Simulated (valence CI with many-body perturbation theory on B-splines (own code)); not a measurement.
No LXX: electric-dipole lines

Computed by configuration interaction combined with many-body perturbation theory (CI+MBPT): five valence electrons over a frozen Dirac-Fock core [Ar] 3d10, a basis of 11 s, 11 p, 10 d, 8 f, 5 g, 2 h functions for each j, with the one-electron correlation potential Σ1 (screened to all orders), the two-electron term Σ2, the three-electron term Σ3, Breit, model QED; selected single and double excitations, second order for the rest, scaled by the run's own slope (own B-spline code, finite nucleus).

The last digits are not significant, and no measured levels were compared; by estimate large intervals hold to a few tenths of a per cent, small ones and those within an open d or f shell to about a per cent. Among the levels kept, up to 2200 cm⁻¹ of a level comes from second order outside the variational space, and about a tenth of that is noise between levels of different J, which matters for small intervals.

Lines 151 to 200 of 554 in falling wavelength, among levels below 1617.0 eV, chosen from the strongest by gf and those to the six lowest levels. Wavelengths and rates use the calculated energies. Electric multipoles are in the length gauge, E1 and E2 with the static RPA response of the core. Weak lines are less certain than strong ones. Lines between different terms over intervals too small for the method are left out, as are lines whose strength nearly cancels. The highest levels of a list are the least certain.

Levels are named by their leading jj configuration (3d3/2^4 stands for four electrons in 3d with j = 3/2), which in mixed levels can hold well under half, so a name can repeat and another be missing. Letters in brackets count levels of one name in rising energy.

```tsv
λ vac (nm)	Upper	Lower	A (s⁻¹)	S (a.u.)
3.611	(4s^2 4p1/2 4d5/2 4f5/2) J=11/2	(4s^2 4p1/2 4p3/2 4f7/2) J=9/2 [b]	6.03e+10	1.68e-02
3.589	(4s 4p1/2^2 4p3/2 4f7/2) J=5/2 [b]	(4s 4p1/2^2 4p3/2 4d5/2) J=5/2 [a]	1.07e+11	1.47e-02
3.514	(4s^2 4p1/2 4d5/2 4f5/2) J=9/2 [b]	(4s^2 4p1/2 4p3/2 4f7/2) J=7/2 [b]	1.05e+11	2.24e-02
3.490	(4s^2 4p1/2 4p3/2 4d5/2) J=7/2 [a]	(4s^2 4p1/2 4p3/2^2) J=5/2	3.01e+09	5.06e-04
3.487	(4s^2 4p1/2 4p3/2 4d5/2) J=3/2 [a]	(4s^2 4p1/2 4p3/2^2) J=1/2	7.88e+09	6.60e-04
3.477	(4s^2 4p1/2 4d5/2 4f5/2) J=9/2 [b]	(4s^2 4p1/2 4p3/2 4f7/2) J=7/2 [a]	3.41e+11	7.08e-02
3.468	(4s 4p1/2^2 4d5/2^2) J=5/2	(4s 4p1/2^2 4p3/2 4d5/2) J=3/2 [b]	5.27e+11	6.51e-02
3.465	(4s 4p1/2^2 4d3/2 4d5/2) J=7/2 [b]	(4s 4p1/2^2 4p3/2 4d3/2) J=5/2 [b]	2.51e+11	4.13e-02
3.448	(4s 4p1/2^2 4p3/2 4d5/2) J=3/2 [a]	(4s 4p1/2^2 4p3/2^2) J=3/2	4.64e+11	3.75e-02
3.433	(4s^2 4p1/2 4d5/2 4f5/2) J=9/2 [a]	(4s^2 4p1/2 4p3/2 4f5/2) J=9/2	9.85e+10	1.97e-02
3.428	(4s 4p1/2^2 4d3/2 4d5/2) J=5/2 [b]	(4s 4p1/2^2 4p3/2 4d3/2) J=5/2 [b]	2.38e+11	2.84e-02
3.427	(4s^2 4p1/2 4d5/2 4f7/2) J=11/2	(4s^2 4p1/2 4p3/2 4f7/2) J=9/2 [b]	1.18e+11	2.81e-02
3.425	(4s^2 4p1/2 4d5/2 4f5/2) J=7/2 [a]	(4s^2 4p1/2 4p3/2 4f5/2) J=9/2	7.52e+10	1.19e-02
3.422	(4s 4p1/2^2 4d5/2^2) J=9/2	(4s 4p1/2^2 4p3/2 4d5/2) J=7/2 [b]	6.74e+11	1.33e-01
3.418	(4s 4p1/2^2 4d3/2 4d5/2) J=3/2 [b]	(4s 4p1/2^2 4p3/2 4d3/2) J=1/2 [b]	1.43e+11	1.12e-02
3.403	(4s^2 4p1/2 4d5/2^2) J=3/2	(4s^2 4p1/2 4p3/2 4d5/2) J=1/2	8.27e+11	6.44e-02
3.403	(4s 4p1/2^2 4d5/2^2) J=3/2	(4s 4p1/2^2 4p3/2 4d5/2) J=5/2 [b]	2.87e+11	2.23e-02
3.400	(4s 4p1/2^2 4d5/2^2) J=7/2	(4s 4p1/2^2 4p3/2 4d5/2) J=5/2 [b]	2.00e+12	3.10e-01
3.399	(4s^2 4p3/2^2 4d5/2) J=1/2	(4s^2 4p3/2^3) J=3/2	5.69e+11	2.21e-02
3.391	(4s^2 4p1/2 4d5/2 4f7/2) J=7/2	(4s^2 4p1/2 4p3/2 4f7/2) J=7/2 [b]	2.32e+11	3.58e-02
3.390	(4s^2 4p1/2 4d3/2 4d5/2) J=7/2	(4s^2 4p1/2 4p3/2 4d3/2) J=7/2	3.02e+11	4.64e-02
3.390	(4s 4p1/2^2 4d3/2 4d5/2) J=7/2 [a]	(4s 4p1/2^2 4p3/2 4d3/2) J=7/2	1.71e+11	2.63e-02
3.387	(4s^2 4p1/2 4d5/2 4f7/2) J=3/2	(4s^2 4p1/2 4p3/2 4f7/2) J=3/2	8.90e+11	6.83e-02
3.381	(4s^2 4p1/2 4p3/2 4d5/2) J=3/2 [a]	(4s^2 4p1/2 4p3/2^2) J=5/2	9.53e+10	7.27e-03
3.380	(4s^2 4p1/2 4d3/2 4f5/2) J=3/2 [a]	(4s^2 4p1/2 4d3/2^2) J=3/2	2.40e+11	1.83e-02
3.379	(4s^2 4p1/2 4d5/2 4f7/2) J=9/2	(4s^2 4p1/2 4p3/2 4f7/2) J=9/2 [b]	7.21e+11	1.37e-01
3.378	(4s^2 4p1/2 4d5/2^2) J=7/2	(4s^2 4p1/2 4p3/2 4d5/2) J=7/2 [b]	1.28e+11	1.95e-02
3.374	(4s^2 4p1/2 4d5/2 4f7/2) J=13/2	(4s^2 4p1/2 4p3/2 4f7/2) J=11/2	1.14e+12	3.02e-01
3.373	(4s^2 4p1/2 4d5/2^2) J=5/2	(4s^2 4p1/2 4p3/2 4d5/2) J=3/2 [b]	8.75e+11	9.94e-02
3.370	(4s^2 4p1/2 4p3/2 4f5/2) J=5/2 [b]	(4s^2 4p1/2 4p3/2 4d3/2) J=3/2 [b]	1.10e+11	1.25e-02
3.368	(4s 4p1/2^2 4d5/2^2) J=3/2	(4s 4p1/2^2 4p3/2 4d5/2) J=3/2 [b]	4.99e+11	3.77e-02
3.367	(4s^2 4p1/2 4d5/2 4f7/2) J=9/2	(4s^2 4p1/2 4p3/2 4f7/2) J=7/2 [b]	2.90e+11	5.45e-02
3.367	(4s^2 4p1/2 4p3/2 4f5/2) J=5/2 [a]	(4s^2 4p1/2 4p3/2 4d3/2) J=5/2 [b]	1.04e+11	1.18e-02
3.365	(4s^2 4p1/2 4d5/2 4f7/2) J=9/2	(4s^2 4p1/2 4p3/2 4f7/2) J=11/2	6.80e+10	1.28e-02
3.360	(4s^2 4p1/2 4d5/2^2) J=9/2	(4s^2 4p1/2 4p3/2 4d5/2) J=7/2 [b]	2.23e+12	4.19e-01
3.358	(4s 4p1/2^2 4d3/2 4d5/2) J=5/2 [b]	(4s 4p1/2^2 4p3/2 4d3/2) J=3/2 [b]	3.40e+11	3.81e-02
3.357	(4s^2 4p1/2 4d5/2 4f7/2) J=7/2	(4s^2 4p1/2 4p3/2 4f7/2) J=5/2 [a]	5.83e+11	8.72e-02
3.356	(4s^2 4p1/2 4d5/2 4f7/2) J=7/2	(4s^2 4p1/2 4p3/2 4f7/2) J=7/2 [a]	4.67e+11	6.96e-02
3.355	(4s^2 4p1/2 4d3/2 4d5/2) J=9/2	(4s^2 4p1/2 4p3/2 4d3/2) J=7/2	3.06e+11	5.71e-02
3.354	(4s 4p1/2^2 4d5/2^2) J=5/2	(4s 4p1/2^2 4p3/2 4d5/2) J=7/2 [b]	1.08e+11	1.20e-02
3.354	(4s^2 4p1/2 4p3/2 4d5/2) J=5/2 [a]	(4s^2 4p1/2 4p3/2^2) J=5/2	6.02e+11	6.73e-02
3.353	(4s^2 4p1/2 4d5/2^2) J=7/2	(4s^2 4p1/2 4p3/2 4d5/2) J=5/2 [b]	2.50e+12	3.72e-01
3.352	(4s^2 4p1/2 4d5/2 4f7/2) J=11/2	(4s^2 4p1/2 4p3/2 4f7/2) J=9/2 [a]	1.23e+12	2.75e-01
3.348	(4s 4p1/2^2 4d3/2 4d5/2) J=1/2	(4s 4p1/2^2 4p3/2 4d3/2) J=1/2 [b]	8.91e+11	3.30e-02
3.345	(4s^2 4p1/2 4d5/2 4f5/2) J=9/2 [b]	(4s^2 4p1/2 4p3/2 4f5/2) J=7/2 [c]	1.79e+12	3.30e-01
3.344	(4s^2 4p1/2 4d5/2 4f5/2) J=7/2 [b]	(4s^2 4p1/2 4p3/2 4f5/2) J=5/2 [c]	1.41e+12	2.08e-01
3.342	(4s^2 4p1/2 4d5/2 4f5/2) J=5/2 [b]	(4s^2 4p1/2 4p3/2 4f5/2) J=3/2 [b]	9.46e+11	1.05e-01
3.338	(4s 4p1/2^2 4d3/2 4d5/2) J=3/2 [b]	(4s 4p1/2^2 4p3/2 4d3/2) J=3/2 [b]	4.20e+11	3.09e-02
3.337	(4s^2 4p1/2 4d5/2 4f5/2) J=11/2	(4s^2 4p1/2 4p3/2 4f5/2) J=9/2	1.88e+12	4.14e-01
3.337	(4s 4p1/2^2 4d3/2 4d5/2) J=9/2	(4s 4p1/2^2 4p3/2 4d3/2) J=7/2	2.11e+11	3.87e-02
```

Cost: the run behind this needed 5.2 min on one thread of Arm Neoverse V1. The host was shared with other jobs, which can slow a run.
